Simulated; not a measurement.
A geometry optimisation was started from the structure below. Be2Cl4, start arrangement: direct bond, ends staggered.

```xyz
6

Be     0.0000     0.0000    -0.9600
Be     0.0000     0.0000     0.9600
Cl     1.7147     0.0000    -1.9500
Cl    -1.7147     0.0000    -1.9500
Cl     0.0000     1.7147     1.9500
Cl     0.0000    -1.7147     1.9500
```
Charge 0, spin multiplicity 1.

**Question.** Describe the outcome of relaxing it with PBE0-D3(BJ)/def2-TZVP, restricted.

**Answer.** After 8 energy evaluations the energy has fallen by 85.9 kcal/mol and it ends as a complex of BeCl2 + BeCl2 (closest contact Be1···Be2 3.3 Å), SMILES [Cl][Be][Cl].[Cl][Be][Cl]. Against the start: No longer counted as bonds: Be1–Be2 (1.92 → 3.28 Å). The end point (D2d): very flat minimum (lowest mode 16 cm⁻¹; its symmetry is not resolved).

Final geometry:
```xyz
6

Be    -0.0004     0.0003    -1.6394
Be     0.0006    -0.0002     1.6394
Cl     1.8002     0.0001    -1.5982
Cl    -1.8009     0.0001    -1.5998
Cl     0.0003     1.8004     1.5986
Cl     0.0003    -1.8007     1.5994
```

Another start of this set ends 26.1 kcal/mol lower at this level (planar, 6 bonds (2 Be with 3 neighbours, 2 Cl with 1 neighbour, 2 Cl with 2 neighbours); D2h). Distances between the pieces and their soft modes are only loosely converged. Bonds are judged by distance (1.2 times the sum of covalent radii, 1.32 for bridging hydrogen, 1.5 where pieces are held stiffly; atoms across a flat four-ring of two O, N, S or halogen bridges, and doubly bridged s-block atoms, are not joined).
